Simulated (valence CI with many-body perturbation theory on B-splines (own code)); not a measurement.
## Energy levels of Mt V

Computed by configuration interaction combined with many-body perturbation theory (CI+MBPT): five valence electrons over a frozen Dirac-Fock core [Rn] 5f14, a basis of 7 s, 7 p, 8 d, 6 f, 4 g, 1 h functions for each j, with the one-electron correlation potential Σ1, the two-electron term Σ2, the three-electron term Σ3, Breit, model QED; selected CI, second order for the rest (own B-spline code, finite nucleus).

No measured spectrum was set against this ion. As an estimate, terms of the open shell hold to 2 to 4 % of their energy, and close levels can change places; different configurations can be misplaced against each other by 1,000 to 8,000 cm⁻¹. Among the levels kept, up to 2000 cm⁻¹ of a level comes from second order outside the variational space, and about a tenth of that is noise between levels of different J, which matters for small intervals.

Levels 136 to 180 of 210, with energies above the lowest level, (6d3/2^4 6d5/2) J=5/2. "Leading %" is the weight of the configuration and term that name the level; weights of strongly mixed levels are sums over their largest components and can fall short. In the jj column 3d3/2^4 stands for four electrons in 3d with j = 3/2.

```tsv
No.	Configuration	Term	J	E (cm⁻¹)	Leading %	Second component	Leading jj	g
136	6d4.7p	6D°	1/2	129110	21	18 % 6d4.7p 4P°	6d3/2^2 6d5/2^2 7p1/2 (52 %)	1.719
137	6d4.7p	4G°	5/2	129520	23	7 % 6d4.7p 2F°	6d3/2^2 6d5/2^2 7p1/2 (61 %)	1.041
138	6d3.7s2	2G	9/2	130470	54	22 % 6d3.7s2 4F	6d5/2^3 7s^2 (85 %)	1.132
139	6d3.7s.7p	6G°	5/2	130830	27	15 % 6d3.7s.7p 6F°	6d3/2^2 6d5/2 7s 7p1/2 (59 %)	1.141
140	6d4.7p	4H°	9/2	131030	18	12 % 6d4.7p 2H°	6d3/2^2 6d5/2^2 7p1/2 (82 %)	1.060
141	6d4.7p	2I°	13/2	131950	36	28 % 6d4.7p 2K°	6d3/2^2 6d5/2^2 7p1/2 (93 %)	1.067
142	6d4.7p	4F°	5/2	132300	18	7 % 6d4.7p 4G°	6d3/2^2 6d5/2^2 7p1/2 (70 %)	1.191
143	6d3.7s.7p	6G°	7/2	133150	20	10 % 6d4.7p 4G°	6d3/2^2 6d5/2^2 7p1/2 (45 %)	1.115
144	6d4.7p	4D°	3/2	133730	12	12 % 6d4.7p 4P°	6d3/2^4 7p3/2 (53 %)	1.427
145	6d3.7s.7p	6G°	7/2	134380	21	8 % 6d4.7p 2G°	6d3/2^2 6d5/2^2 7p1/2 (39 %)	1.142
146	6d4.7p	4H°	9/2	134890	23	11 % 6d4.7p 2H°	6d3/2^2 6d5/2^2 7p1/2 (75 %)	1.076
147	6d3.7s.7p	6D°	3/2	135260	16	11 % 6d4.7p 4P°	6d3/2^2 6d5/2 7s 7p1/2 (30 %)	1.407
148	6d3.7s2	2D	3/2	135820	37	32 % 6d3.7s2 2P	6d3/2 6d5/2^2 7s^2 (46 %)	1.080
149	6d4.7p	2P°	3/2	136970	14	11 % 6d3.7s.7p 6F°	6d3/2^2 6d5/2^2 7p1/2 (47 %)	1.243
150	6d3.7s.7p	6D°	1/2	137150	49	18 % 6d3.7s.7p 4P°	6d3/2^2 6d5/2 7s 7p1/2 (74 %)	2.485
151	6d4.7p	4G°	5/2	137220	21	10 % 6d4.7p 2F°	6d3/2^2 6d5/2^2 7p1/2 (45 %)	1.053
152	6d4.7p	2H°	11/2	138030	38	29 % 6d4.7p 4G°	6d3/2^2 6d5/2^2 7p1/2 (91 %)	1.122
153	6d4.7p	2F°	7/2	139120	24	15 % 6d4.7p 4G°	6d3/2^2 6d5/2^2 7p1/2 (70 %)	1.089
154	6d3.7s.7p	6G°	9/2	141020	16	10 % 6d3.7s.7p 4H°	6d3/2^2 6d5/2 7s 7p1/2 (62 %)	1.137
155	6d4.7p	4F°	5/2	141920	9	9 % 6d4.7p 2F°	6d3/2^2 6d5/2^2 7p1/2 (60 %)	1.158
156	6d4.7s	2S	1/2	142760	60	19 % 6d4.7s 2P	6d5/2^4 7s (67 %)	1.794
157	6d4.7p	4D°	7/2	143540	14	11 % 6d4.7p 4F°	6d3/2^2 6d5/2^2 7p1/2 (36 %)	1.257
158	6d3.7s.7p	6D°	5/2	143550	16	7 % 6d3.7s.7p 6F°	6d3/2^2 6d5/2 7s 7p1/2 (41 %)	1.276
159	6d3.7s.7p	4H°	11/2	144270	12	12 % 6d3.7s.7p 4G°	6d3/2^2 6d5/2 7s 7p1/2 (68 %)	1.156
160	6d4.7p	2G°	9/2	144360	13	10 % 6d4.7p 4G°	6d3/2^2 6d5/2^2 7p1/2 (49 %)	1.110
161	6d3.7s.7p	6D°	7/2	145390	16	8 % 6d3.7s.7p 4F°	6d3/2^2 6d5/2 7s 7p1/2 (58 %)	1.251
162	6d4.7p	4F°	3/2	145760	13	11 % 6d3.7s.7p 6D°	6d3/2^2 6d5/2^2 7p1/2 (54 %)	1.165
163	6d4.7p	6P°	3/2	147380	20	17 % 6d4.7p 4F°	6d3/2^3 6d5/2 7p3/2 (50 %)	1.272
164	6d3.7s.7p	4G°	5/2	147600	14	11 % 6d4.7p 6F°	6d3/2^2 6d5/2 7s 7p1/2 (36 %)	1.109
165	6d3.7s.7p	4D°	1/2	147920	29	20 % 6d4.7p 2P°	6d3/2^2 6d5/2 7s 7p1/2 (44 %)	0.745
166	6d3.7s.7p	4G°	5/2	148120	20	7 % 6d4.7p 4D°	6d3/2^2 6d5/2 7s 7p1/2 (38 %)	1.106
167	6d4.7p	6D°	5/2	148760	27	13 % 6d4.7p 4P°	6d3/2^3 6d5/2 7p3/2 (49 %)	1.391
168	6d3.7s2	2D	3/2	149020	67	10 % 6d3.7s2 2P	6d5/2^3 7s^2 (45 %)	0.906
169	6d3.7s.7p	4F°	9/2	149050	15	12 % 6d3.7s.7p 6D°	6d3/2^2 6d5/2 7s 7p1/2 (57 %)	1.239
170	6d4.7p	4D°	7/2	149230	11	9 % 6d4.7p 4G°	6d3/2 6d5/2^3 7p1/2 (36 %)	1.161
171	6d4.7p	4F°	3/2	149850	10	7 % 6d4.7p 2D°	6d3/2^2 6d5/2 7s 7p1/2 (31 %)	1.176
172	6d4.7p	4H°	7/2	150720	12	7 % 6d4.7p 2F°	6d3/2 6d5/2^3 7p1/2 (44 %)	1.038
173	6d3.7s.7p	6P°	3/2	151010	28	8 % 6d4.7p 4P°	6d3/2^2 6d5/2 7s 7p1/2 (42 %)	1.714
174	6d3.7s.7p	6G°	3/2	151670	9	9 % 6d3.7s.7p 2D°	6d3/2^2 6d5/2 7s 7p1/2 (39 %)	1.053
175	6d4.7p	4P°	1/2	151730	29	20 % 6d4.7p 6D°	6d3/2^3 6d5/2 7p3/2 (62 %)	1.822
176	6d3.7s.7p	4I°	9/2	151780	18	7 % 6d4.7p 4G°	6d3/2 6d5/2^3 7p1/2 (42 %)	1.037
177	6d3.7s2	2D	5/2	151980	62	19 % 6d3.7s2 2F	6d5/2^3 7s^2 (77 %)	1.158
178	6d4.7p	4D°	1/2	152270	30	22 % 6d4.7p 2P°	6d3/2 6d5/2^3 7p1/2 (67 %)	0.886
179	6d3.7s.7p	4H°	7/2	152580	28	15 % 6d4.7p 4G°	6d3/2^2 6d5/2 7s 7p1/2 (33 %)	1.016
180	6d4.7p	4F°	5/2	152830	9	8 % 6d4.7p 2D°	6d3/2^2 6d5/2^2 7p1/2 (34 %)	1.240
```

Where two levels of one J and parity lie close, their mixing, g and order are uncertain.

Run time: the run behind this took 15 min of wall time on one thread of Arm Neoverse V1. The host was shared, so the time is rough.
